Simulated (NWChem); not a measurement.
Species: CH$_{3}$BO; SMILES of its parts B.[O+]#[C-]

```xyz
6

B      0.0000     0.0000    -1.3365
H      0.8349     0.8349    -1.6440
H      0.3056    -1.1406    -1.6440
H     -1.1406     0.3056    -1.6440
O      0.0000     0.0000     1.3147
C      0.0000     0.0000     0.1828
```
Atoms are numbered in this order, from 1.

Computed with NWChem. Medium grid unless said otherwise, to which SCAN and Minnesota functionals are sensitive. Geometry: optimised at PBE0/def2-SVP. B3LYP is NWChem's, with the RPA form of VWN correlation. Total energies of different functionals are on different scales.

```tsv
level	energy (Ha)	highest occupied level (eV)	orbital gap (eV)	dipole (D)
B3LYP/def2-TZVP	-140.0320	-9.36	7.63	1.37
PBE/def2-TZVP	-139.8514	(withheld)	5.78	1.25
PW91/def2-TZVP	-139.9700	-8.32	5.77	1.25
LDA (Slater exchange, PW92)/def2-TZVP	-138.8249	-8.35	5.70	1.08
N12/def2-TZVP	-140.0124	-8.17	5.78	1.07
M06-L/def2-TZVP	-140.0152	-8.46	6.31	1.43
r2SCAN0/def2-TZVP	-139.9211	-9.78	8.48	1.34
r2SCAN/def2-TZVP	-139.9445	-8.58	6.32	1.26
MN15-L/def2-TZVP	-139.9078	-8.73	6.80	1.46
```

Question: Complete the blanks.

Answer: 
- PBE/def2-TZVP, highest occupied level (eV): -8.26
